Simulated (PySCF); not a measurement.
# Radial density of Sg(63+) (seaborgium, charge +63)

r2SCAN0, [Kr] 4d7, high-spin 4F determinant. Computed with PySCF 2.14 in an even-tempered Gaussian basis (18 s from 10 bohr⁻², ratio 2.5; 14 p from 13 bohr⁻², ratio 2.5; 8 d from 13 bohr⁻², ratio 2.5; 4 f from 60 bohr⁻², ratio 2.7; 3 g from 90 bohr⁻², ratio 2.7), with the spin-free X2C one-electron Hamiltonian (Gaussian nucleus).

```json
{"r (bohr)": "0.0108", "4πr²ρ (e/bohr)": "144.4", "4πr²(ρα − ρβ)": "0.0124"}
{"r (bohr)": "0.0181", "4πr²ρ (e/bohr)": "154.4", "4πr²(ρα − ρβ)": "0.1387"}
{"r (bohr)": "0.0304", "4πr²ρ (e/bohr)": "216.2", "4πr²(ρα − ρβ)": "1.0802"}
{"r (bohr)": "0.0512", "4πr²ρ (e/bohr)": "175.6", "4πr²(ρα − ρβ)": "4.6573"}
{"r (bohr)": "0.0861", "4πr²ρ (e/bohr)": "197.7", "4πr²(ρα − ρβ)": "5.7299"}
{"r (bohr)": "0.145", "4πr²ρ (e/bohr)": "115.0", "4πr²(ρα − ρβ)": "0.4669"}
{"r (bohr)": "0.244", "4πr²ρ (e/bohr)": "88.80", "4πr²(ρα − ρβ)": "15.6978"}
{"r (bohr)": "0.410", "4πr²ρ (e/bohr)": "13.25", "4πr²(ρα − ρβ)": "2.7976"}
{"r (bohr)": "0.690", "4πr²ρ (e/bohr)": "0.04194", "4πr²(ρα − ρβ)": "0.0117"}
```

Densities and radii are taken from the X2C orbitals without a picture-change correction, which distorts them close to the nucleus.

Spin-orbit coupling is strong in this species (close to jj coupling), so the high-spin LS determinant is a model state, not a physical level.
